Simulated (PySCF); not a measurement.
# Electron correlation in Rn²⁺ (radon, charge +2)

[Xe] 4f14 5d10 6s2 6p3 6d1, high-spin 5D determinant (an excited configuration). Computed with PySCF 2.14 in aug-cc-pVTZ-DK3 (9s8p6d3f, 84 functions), with the spin-free X2C one-electron Hamiltonian (Gaussian nucleus). Frozen: [Xe] 4f14 5d10; 6 electrons correlated.

MP2 pair energies summed by pair of shells (mhartree):

| pair | energy | share (%) |
| --- | --- | --- |
| 6s-6p | -32.39 | 51.8 |
| 6p-6p | -9.76 | 15.6 |
| 6p-6d | -7.63 | 12.2 |
| 6s-6d | -6.71 | 10.7 |
| 6s-6s | -6.01 | 9.6 |

Total MP2 correlation energy: -62.50 mhartree.

Same-spin part -20.78 and opposite-spin part -41.73 mhartree; SCS-MP2 scales them by 1/3 and 6/5 to -57.00 mhartree.

Spin-orbit coupling is strong in this species, so the high-spin LS determinant is a model state.
